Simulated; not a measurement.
`CB[SiH2]C` + `CNCCN` → `C[SiH2]BN` + `CCCNC`  (formal exchange of groups at a B–C bond)

Computed with an electronic-structure code on PBE0-D4/def2-TZVP structures; ΔE is electronic, products minus reactants. CCSD(T)/CBS is the MP2 limit (def2-TZVPP, def2-QZVPP) plus CCSD(T) − MP2 in def2-TZVPP, frozen cores. Functionals use def2-TZVPP. One conformer a species, not always the lowest.

`CB[SiH2]C`:

Z-matrix (Å, degrees):
```
C
B 1 1.552
H 1 1.093 2 114.5
H 1 1.091 2 116.4 3 130.5
H 1 1.105 2 103.1 3 -113.5
Si 2 2.018 1 124.7 3 -150.2
H 2 1.202 1 117.9 3 33.1
C 6 1.879 2 114.9 1 1.1
H 6 1.496 2 107.7 1 123.2
H 6 1.495 2 109.0 1 -122.1
H 8 1.092 6 111.3 2 179.3
H 8 1.093 6 110.9 2 -60.5
H 8 1.093 6 110.8 2 59.2
```

`CNCCN`:

Cartesian coordinates in Å:
```
C -1.337 1.626 -0.406
N -0.199 0.899 0.111
C -0.396 -0.535 0.150
C 0.884 -1.237 0.577
N 2.025 -1.027 -0.296
H -1.146 2.700 -0.357
H -1.489 1.364 -1.457
H -2.280 1.419 0.126
H 0.024 1.230 1.042
H -1.228 -0.835 0.813
H -0.668 -0.863 -0.861
H 0.697 -2.311 0.665
H 1.154 -0.894 1.584
H 2.084 -0.037 -0.511
H 1.874 -1.500 -1.179
```

`C[SiH2]BN`:

Z-matrix (Å, degrees):
```
C
Si 1 1.882
H 1 1.093 2 110.9
H 1 1.092 2 111.2 3 120.3
H 1 1.093 2 110.5 3 -119.6
B 2 2.017 1 112.5 3 61.1
H 2 1.498 1 109.0 3 -61.8
H 2 1.495 1 108.6 3 -177.2
N 6 1.387 2 121.0 1 -124.9
H 6 1.201 2 121.9 1 54.9
H 9 1.007 6 123.3 2 -0.2
H 9 1.007 6 123.4 2 -179.6
```

`CCCNC`:

```xyz
16

C    -0.068    1.302    1.497
C     0.909    0.503    0.652
C     0.393   -0.882    0.288
N    -0.838   -0.838   -0.478
C    -0.659   -0.446   -1.857
H    -1.023    1.412    0.981
H     0.321    2.297    1.721
H    -0.264    0.797    2.447
H     1.858    0.381    1.183
H     1.150    1.056   -0.263
H     1.190   -1.431   -0.245
H     0.189   -1.433    1.213
H    -1.294   -1.739   -0.437
H     0.115   -1.028   -2.387
H    -0.376    0.608   -1.919
H    -1.602   -0.558   -2.396
```

```
             level  ΔE (kcal/mol)  difference from CCSD(T)/CBS
            PBE-D4          -39.9                          0.5
           PBE0-D4          -39.8                          0.6
           ωB97X-V          -39.4                          1.0
               PBE          -39.7                          0.7
            r2SCAN          -39.8                          0.6
              PBE0          -39.6                          0.8
     HF/def2-TZVPP          -38.3                          2.1
SCS-MP2/def2-TZVPP          -41.0                         -0.6
      HF/CBS(def2)          -38.2                          2.2
    CCSD/CBS(def2)          -39.9                          0.5
       CCSD(T)/CBS          -40.4                            0
```

Largest T1 diagnostic among the species: 0.012.

In def2-TZVPP, CCSD(T) changes the Hartree–Fock value by −2.3 kcal/mol (the triples alone add −0.4 kcal/mol) and MP2 changes it by −3.4 kcal/mol.

CCSD(T)/CBS has its own doubt, a few kJ/mol and more with outer-core shells, so smaller differences from it don't rank the levels.

Wall-clock times of runs on species here (12 to 16 atoms): PBE-D4/def2-TZVPP single point (4 runs), 1.9 to 3.8 s each; PBE0-D4/def2-TZVPP single point (4 runs), 2 to 4.2 s each; wB97X-V/def2-TZVPP single point (4 runs), 6 to 12 s each; MP2/def2-QZVPP single point (4 runs), 17 to 39 s each; PBE0-D4/def2-TZVP vibrational analysis (3 runs), 2.6 to 3.2 min each; CCSD(T)/def2-TZVPP single point (4 runs), 78 s to 15 min each. They ran on 2 to 4 threads of Arm Neoverse V2 or Intel Xeon Platinum 8581C (where recorded). Some hosts were shared, and the program was a development build.
